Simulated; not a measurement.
Ionisation of the seaborgium ion Sg2+, [Rn] 5f14 6d3 7s1, to [Rn] 5f14 6d3 as the strength of local exchange is varied. All-electron calculation, scalar-relativistic Kohn-Sham, Slater X-alpha exchange (alpha = 2/3 is LDA exchange), no correlation, spin-polarised, spherical densities, point nucleus; open shells are filled with parallel spins first (spin-orbit coupling, left out, can overturn this in heavy ions). Program: a radial shooting solver on a logarithmic mesh with Libxc functionals.

alpha  E(Sg2+) (hartree)  exchange (hartree)  IE (eV)  -e of the level emptied (eV)  <r> of it (bohr)
0.667        -40502.7070           -584.3954   26.250                   22.312 (7s)             2.644
0.74         -40567.4538           -649.4322   27.103                   23.161 (7s)             2.610
0.773        -40596.7582           -678.9019   27.492                   23.550 (7s)             2.595
0.796        -40617.1955           -699.4670   27.765                   23.823 (7s)             2.584
0.837        -40653.6537           -736.1787   28.255                   24.313 (7s)             2.566
0.884        -40695.4891           -778.3450   28.821                   24.880 (7s)             2.545
0.899        -40708.8502           -791.8208   29.003                   25.062 (7s)             2.539
0.942        -40747.1771           -830.5009   29.526                   25.588 (7s)             2.520

NIST Atomic Spectra Database: 25.8 +/- 0.5 eV (semi-empirical). The central value is not met in this range of alpha. Open shells are spherical and high-spin; term and fine-structure splittings are not resolved. Spin-orbit splitting is averaged out at the scalar-relativistic level.

Run times: 16 timed runs behind this took 0.4 to 0.42 s of wall time each (median 0.41 s), on one thread (processor not recorded).
